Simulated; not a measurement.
```yaml
crystal:
  periodic: [false, false, false]
  atoms:
    - {symbol: C, position_ang: [-1.155997, -0.961418, -0.687030]}
    - {symbol: O, position_ang: [-0.322060, -0.967183, 0.533063]}
    - {symbol: B, position_ang: [0.428523, 0.427068, 0.569098]}
    - {symbol: O, position_ang: [0.906716, 0.225587, 1.735349]}
    - {symbol: S, position_ang: [0.774009, 1.249043, -0.896478]}
    - {symbol: H, position_ang: [-0.400408, -1.244914, -1.422550]}
    - {symbol: H, position_ang: [-1.520658, -0.240656, -1.044884]}
    - {symbol: H, position_ang: [-1.738956, -1.848233, -0.643926]}
    - {symbol: H, position_ang: [1.505296, 1.277709, 2.281464]}
    - {symbol: H, position_ang: [1.791617, 2.110847, -0.646508]}
basis:
  gaussian: {orbitals: def2-mTZVPP, final_grid: {core_spheres: 20, valence_spheres: 16, degree: 47}}
magnetization: {spin_polarized: true, initial_magnetization: 0}
hamiltonian: {xc: {name: HF}}
correlation: {active_space: {window: {electrons: 40, orbitals: 30}}}
output: {forces: true}
```

```sh
$ dft run in.yaml --threads 4 --pin off --events-out ev --progress --plain --max-ram 10444MiB
```

(1) How does the program answer? (An estimate is asked.)

Results:

(1) Computed: The program refused the input.
```
Error: invalid value for `correlation.active_space`: it starts from restricted Hartree–Fock orbitals; set hamiltonian.xc: hf without magnetization.spin_polarized
```
